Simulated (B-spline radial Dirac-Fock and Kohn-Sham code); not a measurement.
**Core and valence levels of No⁹⁴⁺**

System: nobelium as No⁹⁴⁺, configuration [He] 2s2 2p4; nuclear rms radius 5.8989 fm (A = 259).

The computed values come from a radial finite-basis atomic code: Dirac-Fock (average of configuration) total-energy differences with a finite nucleus, the Breit interaction including its frequency dependence, and self-energy and vacuum-polarisation corrections. Electron correlation is not included. Energies are counted from the vacuum level.

All terms are in eV, carry their sign (relaxation lowers the binding energy) and add up to the binding energy; ⟨r⟩ is the mean radius of the orbital in the initial state.

| subshell | −ε (Koopmans) | relaxation | Breit | self-energy | vacuum polarisation | binding energy | ⟨r⟩ (bohr) |
| --- | --- | --- | --- | --- | --- | --- | --- |
| K | 162363.4 | -24.16 | -613.25 | -532.45 | 156.59 | 161350.1 | 0.012 |
| L1 | 40235.9 | -2.62 | -76.86 | -98.82 | 28.48 | 40086.1 | 0.047 |
| L2,3 | 35058.9 | -2.86 | -77.62 | -13.17 | 1.57 | 34966.9 | 0.048 |

For the deepest level, K (1s), the Breit terms make up -0.380 % of the binding energy, QED -0.233 % and orbital relaxation -0.015 %.

Going to the tabulated ground configuration of the next ion removes an electron from L2,3 (2p), computed at 34966.9 eV. NIST lists 32700 ± 400 eV as the ionisation energy of this species (theoretical), -2266.86 eV from the computed value. Where a p, d or f shell is open in either ion the computed value averages over both j values and all terms, while the table refers to the lowest levels; that difference holds spin-orbit splitting (largest in heavy or highly charged ions), term energies where several electrons share open shells, and correlation, and it can reach 10 % or more.
